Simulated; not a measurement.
Cost and result for the atomization energy of C$_{2}$H$_{7}$FSi$_{2}$ (`F[Si]1([SiH3])CC1`) (12 atoms, 12 bonds).

Cartesian coordinates in Å:
```
F -0.3923 1.4509 1.7386
Si -0.1192 0.4375 0.5257
Si -0.7184 -1.7449 1.0310
C 1.2456 0.8615 -0.6248
C -0.1893 1.1295 -1.1721
H 0.0595 -2.2594 2.1879
H -0.4091 -2.5580 -0.1752
H -2.1693 -1.8438 1.3364
H 1.8386 1.7487 -0.4225
H 1.8178 0.0835 -1.1200
H -0.5129 0.5183 -2.0085
H -0.4510 2.1763 -1.2964
```

Charge 0, multiplicity 1. Geometry: relaxed with PBE0-D4/def2-TZVP. Program: an electronic-structure code. All runs use 4 threads of an Arm Neoverse V1 on a shared host. Times are those of one run each, without the atoms' runs, and a repeat can differ threefold. Electronic energies, without spin–orbit coupling; frozen cores. CCSD(T)/CBS adds CCSD(T) − MP2 in def2-TZVPP to the MP2 limit, and its time is that of the two runs behind it. T1 = 0.012. HSE06 is the plane-wave form, built on full-range PBE exchange.

CCSD(T)/CBS is a level of theory with its own doubt, some kJ/mol a heavy atom from the limit and from the frozen cores, so smaller differences don't rank the functionals.

| level | functions | wall time | atomization (kcal/mol) | difference from CCSD(T)/CBS | per bond |
| --- | --- | --- | --- | --- | --- |
| LDA (SPW92)/def2-TZVPP | 275 | 1.8 s | 1167.7 | 133.6 | 11.1 |
| BLYP-D4/def2-TZVPP | 275 | 3.1 s | 1024.8 | -9.3 | -0.8 |
| HSE06-D4/def2-TZVPP | 275 | 4.5 s | 1033.5 | -0.6 | 0.0 |
| BHLYP-D4/def2-TZVPP | 275 | 4.5 s | 1009.4 | -24.7 | -2.1 |
| CAM-B3LYP-D4/def2-TZVPP | 275 | 5 s | 1036.3 | 2.2 | 0.2 |
| r2SCAN-D4/def2-TZVPP (with forces) | 275 | 7 s | 1037.5 | 3.4 | 0.3 |
| CCSD(T)/def2-SVP | 113 | 7 s | 969.1 | -65.0 | -5.4 |
| B2PLYP/def2-TZVPP | 275 | 8 s | 1020.5 | -13.6 | -1.1 |
| ωB97X-V/def2-TZVPP | 275 | 10 s | 1039.6 | 5.5 | 0.5 |
| B97M-V/def2-TZVPP | 275 | 13 s | 1040.1 | 6.0 | 0.5 |
| MP2/def2-QZVPP | 521 | 32 s | 1034.9 | 0.8 | 0.1 |
| CCSD(T)/def2-TZVPP | 275 | 4 min | 1007.8 | -26.3 | -2.2 |
| CCSD(T)/CBS(def2) | – | 4.6 min | 1034.1 | 0.0 | 0.0 |

The D4 term adds +9.8 kcal/mol with B3LYP and +5.2 kcal/mol with PBE0; it sums over pairs of atoms, weighted by their polarisabilities, and B3LYP, whose exchange is more repulsive, gets the larger term. From r2SCAN to r2SCAN0 (25 % exact exchange), in def2-TZVPP and without D4, the atomization energy moves by −12.4 kcal/mol: exact exchange takes away binding that semilocal exchange gives to molecules. Leaving LDA and LC-ωPBE aside and taking each functional with its dispersion term where it has one, the values, not all of them listed here, spread over 35.3 kcal/mol, from BHLYP-D4 to PBE-D4. LDA lies +129.0 kcal/mol from PBE without D4, its usual overbinding.

B3LYP here is the variant with VWN-RPA as its local correlation; programs differ in this.
